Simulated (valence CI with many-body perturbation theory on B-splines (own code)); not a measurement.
**Energy levels of U XI**

Calculated by configuration interaction combined with many-body perturbation theory (CI+MBPT): four valence electrons over a frozen Dirac-Fock core [Xe] 4f14 5d10, a basis of 7 s, 7 p, 7 d, 7 f, 4 g, 2 h functions for each j, with the one-electron correlation potential Σ1, the two-electron term Σ2, the three-electron term Σ3, Breit, model QED; selected CI, second order for the rest, scaled by the run's own slope (own B-spline code, finite nucleus).

No measured levels were compared; by estimate levels hold to about 250 cm⁻¹ or 0.2 % of their energy and the worst to 1 %, as in measured heavy ions of charge 2 to 7; those with d or f electrons hold less well. Among the levels kept, up to 380 cm⁻¹ of a level comes from second order outside the variational space, and about a tenth of that is noise between levels of different J, which matters for small intervals. Excitations out of the core, of the other parity, are not computed and may begin above about 70.7 eV (a cautious bound); beyond it only levels of the ground parity were kept, without lifetimes.

Levels 91 to 135 of 205, with energies above the lowest level, (6s^2 6p1/2^2) J=0. "Leading %" is the weight of the configuration and term that name the level; weights of strongly mixed levels are sums over their largest components and can fall short, so below about 35 % the name and the second component can differ from the true leading terms, or belong to a minority configuration. In the jj column 3d3/2^4 stands for four electrons in 3d with j = 3/2.

| No. | Configuration | Term | J | E (cm⁻¹) | Leading % | Second component | g | Leading jj |
| --- | --- | --- | --- | --- | --- | --- | --- | --- |
| 91 | 5f2 6s 6p | 5D° | 3 | 466930 | 24 | 12 % 5f2 6s 6p 3F° | 1.238 | 5f5/2 5f7/2 6s 6p1/2 (47 %) |
| 92 | 5f2 6s 6p | 5D° | 0 | 468970 | 78 | 13 % 5f2 6s 6p 3P° |  | 5f5/2^2 6s 6p1/2 (63 %) |
| 93 | 5f2 6s 6p | 3H° | 4 | 469660 | 35 | 15 % 5f2 6s 6p 3G° | 1.031 | 5f7/2^2 6s 6p1/2 (48 %) |
| 94 | 5f2 6s 6p | 5G° | 5 | 469700 | 32 | 15 % 5f2 6s 6p 3G° | 1.199 | 5f5/2 5f7/2 6s 6p1/2 (74 %) |
| 95 | 5f2 6s 6p | 5D° | 2 | 470130 | 19 | 13 % 5f2 6s 6p 5P° | 1.320 | 5f5/2 5f7/2 6s 6p1/2 (52 %) |
| 96 | 5f2 6s 6p | 5H° | 7 | 470170 | 35 | 31 % 5f2 6s 6p 3I° | 1.197 | 5f7/2^2 6s 6p1/2 (57 %) |
| 97 | 5f2 6s 6p | 5D° | 1 | 470890 | 63 | 18 % 5f2 6s 6p 5P° | 1.642 | 5f5/2 5f7/2 6s 6p1/2 (86 %) |
| 98 | 5f2 6s 6p | 5D° | 4 | 471250 | 35 | 24 % 5f2 6s 6p 5G° | 1.277 | 5f5/2 5f7/2 6s 6p1/2 (69 %) |
| 99 | 5f2 6s 6p | 3I° | 5 | 473450 | 52 | 14 % 5f2 6s 6p 1H° | 0.965 | 5f5/2 5f7/2 6s 6p1/2 (72 %) |
| 100 | 6s2 6p 6d | 3D° | 2 | 473690 | 38 | 16 % 6s2 6p 6d 3P° | 1.268 | 6s^2 6p3/2 6d3/2 (48 %) |
| 101 | 6s2 6p 6d | 1D° | 2 | 473790 | 44 | 15 % 6s2 6p 6d 3P° | 1.156 | 6s^2 6p3/2 6d5/2 (53 %) |
| 102 | 6s2 6p 6d | 3P° | 1 | 473790 | 42 | 30 % 6s2 6p 6d 3D° | 1.174 | 6s^2 6p3/2 6d3/2 (76 %) |
| 103 | 6s2 6p 6d | 3F° | 3 | 474850 | 32 | 25 % 6s2 6p 6d 3D° | 1.135 | 6s^2 6p3/2 6d3/2 (64 %) |
| 104 | 6s2 6p 6d | 3F° | 4 | 476260 | 73 | 8 % 5f2 6s 6p 3F° | 1.214 | 6s^2 6p3/2 6d5/2 (73 %) |
| 105 | 5f2 6s 6p | 3G° | 3 | 477050 | 54 | 11 % 5f2 6s 6p 3F° | 0.894 | 5f5/2 5f7/2 6s 6p1/2 (54 %) |
| 106 | 6s2 6p 6d | 3P° | 0 | 477270 | 84 | 4 % 5f2 6s 6p 5D° |  | 6s^2 6p3/2 6d3/2 (84 %) |
| 107 | 5f2 6s 6p | 3K° | 6 | 477890 | 41 | 37 % 5f2 6s 6p 3I° | 0.982 | 5f5/2 5f7/2 6s 6p1/2 (83 %) |
| 108 | 5f2 6s 6p | 3F° | 2 | 478960 | 29 | 14 % 5f2 6s 6p 1D° | 1.074 | 5f5/2 5f7/2 6s 6p1/2 (60 %) |
| 109 | 5f2 6s 6p | 3F° | 4 | 478970 | 28 | 17 % 6s2 6p 6d 3F° | 1.110 | 5f5/2 5f7/2 6s 6p1/2 (45 %) |
| 110 | 5f2 6s 6p | 5P° | 1 | 479600 | 32 | 26 % 5f2 6s 6p 3S° | 1.929 | 5f5/2^2 6s 6p1/2 (43 %) |
| 111 | 5f2 6s 6p | 5D° | 3 | 479620 | 12 | 9 % 5f2 6s 6p 3D° | 1.176 | 5f5/2 5f7/2 6s 6p1/2 (61 %) |
| 112 | 5f2 6s 6p | 3H° | 4 | 480390 | 37 | 24 % 5f2 6s 6p 1G° | 0.955 | 5f5/2 5f7/2 6s 6p1/2 (59 %) |
| 113 | 5f2 6s 6p | 5S° | 2 | 483750 | 22 | 16 % 5f2 6s 6p 3F° | 1.358 | 5f5/2 5f7/2 6s 6p1/2 (62 %) |
| 114 | 5f2 6s 6p | 3H° | 5 | 484390 | 32 | 17 % 5f2 6s 6p 3G° | 1.098 | 5f7/2^2 6s 6p1/2 (76 %) |
| 115 | 5f2 6s 6p | 3G° | 3 | 485130 | 34 | 18 % 5f2 6s 6p 5D° | 1.109 | 5f5/2 5f7/2 6s 6p1/2 (66 %) |
| 116 | 5f2 6s 6p | 3G° | 5 | 486020 | 36 | 17 % 5f2 6s 6p 3H° | 1.075 | 5f5/2 5f7/2 6s 6p1/2 (63 %) |
| 117 | 5f2 6s 6p | 3H° | 6 | 486570 | 36 | 25 % 5f2 6s 6p 3I° | 1.081 | 5f5/2 5f7/2 6s 6p1/2 (52 %) |
| 118 | 5f2 6s 6p | 3F° | 2 | 486760 | 25 | 20 % 5f2 6s 6p 5D° | 1.161 | 5f5/2 5f7/2 6s 6p1/2 (54 %) |
| 119 | 6s2 6p 7s | 3P° | 0 | 488340 | 90 |  |  | 6s^2 6p1/2 7s (90 %) |
| 120 | 5f2 6s 6p | 3I° | 7 | 488930 | 40 | 36 % 5f2 6s 6p 3K° | 1.079 | 5f5/2 5f7/2 6s 6p1/2 (58 %) |
| 121 | 5f2 6s 6p | 3P° | 2 | 489030 | 36 | 11 % 5f2 6s 6p 1D° | 1.276 | 5f7/2^2 6s 6p1/2 (52 %) |
| 122 | 5f2 6s 6p | 3D° | 1 | 489070 | 30 | 12 % 5f2 6s 6p 3P° | 0.991 | 5f5/2 5f7/2 6s 6p1/2 (28 %) |
| 123 | 6s2 6p 7s | 3P° | 1 | 489810 | 48 | 23 % 6s2 6p 7s 1P° | 1.234 | 6s^2 6p1/2 7s (70 %) |
| 124 | 5f2 6s 6p | 3I° | 5 | 490260 | 39 | 16 % 5f2 6s 6p 3H° | 0.972 | 5f7/2^2 6s 6p1/2 (55 %) |
| 125 | 5f2 6s 6p | 3G° | 4 | 491630 | 33 | 21 % 5f2 6s 6p 1G° | 1.058 | 5f7/2^2 6s 6p1/2 (71 %) |
| 126 | 5f2 6s 6p | 3D° | 3 | 491920 | 41 | 23 % 5f2 6s 6p 3F° | 1.176 | 5f7/2^2 6s 6p1/2 (54 %) |
| 127 | 5f2 6s 6p | 3P° | 0 | 492370 | 45 | 43 % 5f2 6s 6p 1S° |  | 5f5/2 5f7/2 6s 6p1/2 (74 %) |
| 128 | 5f2 6s 6p | 3H° | 6 | 495320 | 31 | 30 % 5f2 6s 6p 3K° | 1.023 | 5f7/2^2 6s 6p1/2 (50 %) |
| 129 | 5f2 6s 6p | 3F° | 3 | 497390 | 32 | 12 % 5f2 6s 6p 5D° | 1.180 | 5f7/2^2 6s 6p1/2 (86 %) |
| 130 | 5f2 6s 6p | 3D° | 1 | 499530 | 53 | 12 % 5f2 6s 6p 1P° | 0.786 | 5f5/2 5f7/2 6s 6p1/2 (56 %) |
| 131 | 6s2 6p 6d | 1P° | 1 | 501000 | 29 | 15 % 6s2 6p 6d 3P° | 1.109 | 6s^2 6p3/2 6d5/2 (46 %) |
| 132 | 6s2 6p 6d | 3D° | 3 | 501140 | 39 | 37 % 6s2 6p 6d 1F° | 1.144 | 6s^2 6p3/2 6d5/2 (69 %) |
| 133 | 5f2 6s 6p | 3D° | 2 | 503490 | 36 | 23 % 5f2 6s 6p 1D° | 1.145 | 5f7/2^2 6s 6p1/2 (47 %) |
| 134 | 5f 6s2 6d | 3F° | 2 | 506390 | 28 | 9 % 6s 6p3 3P° | 1.063 | 5f5/2 6s^2 6d3/2 (25 %) |
| 135 | 5f2 6s 6p | 3P° | 1 | 506710 | 32 | 28 % 5f2 6s 6p 3S° | 1.527 | 5f7/2^2 6s 6p1/2 (50 %) |

Where two levels of one J and parity lie close, their mixing, g and order are uncertain.

Cost: the run behind this took 9.4 min on one thread of Intel Xeon at 2.3 GHz. The host was shared with other jobs.
